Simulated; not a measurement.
All-electron atom: Ra+ in [Xe] 4f14 5d10 6s1 6p6 7s2 (not the ground configuration).

All-electron calculation, scalar-relativistic Kohn-Sham, Wu-Cohen GGA, spin-polarised, spherical densities, finite nucleus; open shells are filled with parallel spins first (spin-orbit coupling, left out, can overturn this in heavy ions); Fermi nuclear charge, rms radius 5.7211 fm. Program: a radial shooting solver on a logarithmic mesh with Libxc functionals.

Energy parts (eV):
part                       energy
total                  -679195.60
kinetic                 784311.58
electron-nucleus      -1706511.33
Hartree                 254818.50
exchange-correlation    -11814.34

Orbitals (lengths in bohr, moments of r in powers of bohr; r(90%) holds 90 % of the orbital's charge):
orbital,occ.,eigenvalue (eV),r(90%),<1/r>
1s up,1,-104124.1,0.0269,113.5
1s down,1,-104124.1,0.0269,113.5
2s up,1,-19147.65,0.0954,26.72
2s down,1,-19147.62,0.0954,26.72
2p up,3,-16146.62,0.0922,22.83
2p down,3,-16146.59,0.0922,22.83
3s up,1,-4758.820,0.232,9.880
3s down,1,-4758.784,0.232,9.880
3p up,3,-3915.233,0.241,8.773
3p down,3,-3915.197,0.241,8.773
3d up,5,-3130.018,0.226,8.181
3d down,5,-3129.984,0.226,8.181
4s up,1,-1176.293,0.492,4.293
4s down,1,-1176.236,0.492,4.293
4p up,3,-900.0978,0.533,3.815
4p down,3,-900.0360,0.533,3.815
4d up,5,-604.2821,0.570,3.443
4d down,5,-604.2130,0.569,3.443
4f up,7,-284.5503,0.605,3.087
4f down,7,-284.4781,0.605,3.087
5s up,1,-254.0334,1.03,1.893
5s down,1,-253.8960,1.03,1.893
5p up,3,-171.4257,1.18,1.635
5p down,3,-171.2505,1.18,1.636
5d up,5,-80.8839,1.45,1.325
5d down,5,-80.5589,1.45,1.328
6s up,1,-45.5853,2.33,0.7945
6s down,0,-44.8118,2.34,0.7932
6p up,3,-26.2575,2.89,0.6392
6p down,3,-25.6296,2.92,0.6341
7s up,1,-9.1806,5.65,0.3161
7s down,1,-9.1153,5.68,0.3145

The highest occupied level is 7s down at -9.115 eV. The configuration is held as typed, so some empty levels lie below it. Summed over all electrons, <r^2> = 88.73 bohr^2, which gives a Langevin (diamagnetic) susceptibility term of -70.3 x 10^-6 cm^3/mol. Spin moment in Bohr magnetons: 1. The density falls to 0.001 e/bohr^3 at r = 5.19 bohr. The electron density at the nucleus is 4.844e+06 e/bohr^3 (large components only).

Timing: the run behind this took 0.28 s on one thread (processor not recorded).
